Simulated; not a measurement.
At14+, configuration [Xe] 4f14 5d3.

All-electron calculation, non-relativistic Kohn-Sham, TPSS, spin-polarised, spherical densities, point nucleus; open shells are filled with parallel spins first (spin-orbit coupling, left out, can overturn this in heavy ions); meta-GGA in the generalised Kohn-Sham scheme; relativity is left out, which matters for an element this heavy. Program: a radial shooting solver on a logarithmic mesh with Libxc functionals.

Energy parts (eV):
part                       energy
total                  -577124.85
kinetic                 577010.60
electron-nucleus      -1353238.27
Hartree                 209276.75
exchange-correlation    -10173.94

Orbitals (lengths in bohr, moments of r in powers of bohr; r(90%) holds 90 % of the orbital's charge):
| orbital | occ. | eigenvalue (eV) | <1/r> | r(90%) |
|---|---|---|---|---|
| 1s up | 1 | -85472.51 | 84.46 | 0.0316 |
| 1s down | 1 | -85472.52 | 84.46 | 0.0316 |
| 2s up | 1 | -14752.77 | 19.95 | 0.114 |
| 2s down | 1 | -14752.16 | 19.95 | 0.114 |
| 2p up | 3 | -14233.77 | 19.99 | 0.102 |
| 2p down | 3 | -14233.32 | 19.99 | 0.102 |
| 3s up | 1 | -3779.037 | 7.796 | 0.273 |
| 3s down | 1 | -3778.846 | 7.797 | 0.273 |
| 3p up | 3 | -3530.656 | 7.753 | 0.265 |
| 3p down | 3 | -3530.440 | 7.753 | 0.265 |
| 3d up | 5 | -3069.007 | 7.692 | 0.239 |
| 3d down | 5 | -3068.570 | 7.692 | 0.239 |
| 4s up | 1 | -1073.983 | 3.471 | 0.578 |
| 4s down | 1 | -1073.661 | 3.470 | 0.578 |
| 4p up | 3 | -962.8731 | 3.388 | 0.586 |
| 4p down | 3 | -962.4821 | 3.388 | 0.586 |
| 4d up | 5 | -757.6959 | 3.224 | 0.603 |
| 4d down | 5 | -757.1313 | 3.224 | 0.603 |
| 4f up | 7 | -477.7599 | 2.949 | 0.633 |
| 4f down | 7 | -477.0359 | 2.952 | 0.631 |
| 5s up | 1 | -392.2361 | 1.599 | 1.18 |
| 5s down | 1 | -388.2383 | 1.606 | 1.17 |
| 5p up | 3 | -350.4296 | 1.523 | 1.23 |
| 5p down | 3 | -346.3152 | 1.528 | 1.23 |
| 5d up | 3 | -277.3718 | 1.367 | 1.37 |
| 5d down | 0 | -273.2375 | 1.367 | 1.37 |

The highest occupied level is 5d up at -277.37 eV. Virial ratio -V/T = 2.00020. The spin density at the nucleus is -3.984 e/bohr^3 (1s -0.013, 2s -0.951, 3s -0.631, 4s 1.232, 5s -3.621). For comparison, the ionisation energy in NIST's Atomic Spectra Database is 287 eV (theoretical). In exact Kohn-Sham theory the highest level is minus the ionisation energy, but local and semilocal functionals leave it too shallow, through self-interaction and a potential that decays too fast; potentials with the right tail come closer. Summed over all electrons, <r^2> = 16.49 bohr^2, which gives a Langevin (diamagnetic) susceptibility term of -13.1 x 10^-6 cm^3/mol. Spin moment in Bohr magnetons: 3. The density falls to 0.001 e/bohr^3 at r = 2.08 bohr.

Cost: the calculation behind this took 0.22 s of wall time on one thread (processor not recorded).
